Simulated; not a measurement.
Pa+, configuration [Rn] 5f2 6d1 6f1 (not the ground configuration).

All-electron calculation, Dirac Kohn-Sham, PBE, spin-unpolarised, spherical densities, finite nucleus; open shells fill j = l - 1/2 first; Fermi nuclear charge, rms radius 5.6995 fm. Program: a radial shooting solver on a logarithmic mesh with Libxc functionals.

Energy parts (eV):
total: -742486.89
kinetic: 902857.91
electron-nucleus: -1909438.17
Hartree: 276845.92
exchange-correlation: -12752.56

Orbitals (lengths in bohr, moments of r in powers of bohr):
orbital  occ.  eigenvalue (eV)      <r^2>
1s1/2       2        -112637.9  0.0002703
2s1/2       2        -20957.77   0.003988
2p1/2       2        -20221.44   0.002751
2p3/2       4        -16596.47   0.003918
3s1/2       2        -5276.423    0.02579
3p1/2       2        -4937.362    0.02317
3p3/2       4        -4104.658    0.02931
3d3/2       4        -3558.245    0.02203
3d5/2       6        -3388.266    0.02367
4s1/2       2        -1340.578     0.1200
4p1/2       2        -1187.484     0.1198
4p3/2       4        -971.6514     0.1476
4d3/2       4        -725.2232     0.1476
4d5/2       6        -685.3952     0.1566
4f5/2       6        -361.8831     0.1518
4f7/2       8        -351.6173     0.1563
5s1/2       2        -301.7414     0.5218
5p1/2       2        -242.7901     0.5690
5p3/2       4        -192.6105     0.7022
5d3/2       4        -106.0124     0.9035
5d5/2       6         -98.6121     0.9623
5f5/2       2         -11.6119      2.925
5f7/2       0         -10.8966      3.114
6s1/2       2         -54.4415      2.559
6p1/2       2         -37.6019      3.218
6p3/2       4         -29.4205      4.137
6d3/2       1         -10.8211      8.947
6d5/2       0         -10.1978      9.706
6f5/2       1          -2.4924      83.10
6f7/2       0          -2.4810      83.99

The highest occupied level is 6f5/2 at -2.492 eV. The configuration is held as typed, so some empty levels lie below it. The electron density at the nucleus is 5.723e+06 e/bohr^3.

Run on one thread of a shared host, so times are rough (Arm Neoverse N1): 0.3 s of CPU time, 0.3 s wall, 16 iterations on 2360 mesh points.
